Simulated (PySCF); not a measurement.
Gas-phase reaction: 2 InHCl₂ + H₂ + Cl₂ + N₂H₂ ⇌ 2 InCl₃.NH₃

Computed with PySCF and rigid-rotor harmonic-oscillator thermochemistry at 1 bar. † marks an energy on the PBE0/def2-TZVP geometry and frequencies. MP2 freezes the core. All species are closed-shell singlets. In: scalar-relativistic def2 core potential, no spin-orbit coupling. Adducts (InCl₃.NH₃) have no counterpoise correction, and HF, PBE, BLYP, B3LYP and PBE0 lack dispersion. InHCl₂, InCl₃.NH₃: computed as isolated molecules; such fragments, hydroxides, amides, oligomers or adducts are transient or little studied in the gas. MP2 isn't extrapolated to the basis-set limit; its ΔH°(298 K) is -956.2 kJ in def2-SVP and -924.5 kJ in def2-TZVPP. The harmonic model lacks anharmonicity and excited electronic states, which grow with temperature; levels with a mode under 35 cm⁻¹ are left out. Soft modes under 120 cm⁻¹ make the harmonic entropy rough for InHCl₂, InCl₃.NH₃.

ΔH° and ΔS° at 298 K: HF/def2-TZVP† -877 kJ, -381 J/K; MP2/def2-TZVPP† -924 kJ, -381 J/K; PBE/def2-TZVP† -803 kJ, -381 J/K; PBE0/def2-QZVP† -861 kJ, -381 J/K.

With the heat capacities included, give log10 K (1 bar) at 500, 800, 1600, 2000, 2500 K from HF/def2-TZVP†, MP2/def2-TZVPP†, PBE/def2-TZVP†, PBE0/def2-QZVP†.


```csv
T (K),HF/def2-TZVP†,MP2/def2-TZVPP†,PBE/def2-TZVP†,PBE0/def2-QZVP†
500,71.7,76.7,64.1,70.1
800,37.6,40.7,32.8,36.5
1600,9.4,10.9,7.0,8.9
2000,3.9,5.1,2.0,3.5
2500,-0.5,0.5,-2.0,-0.8
```
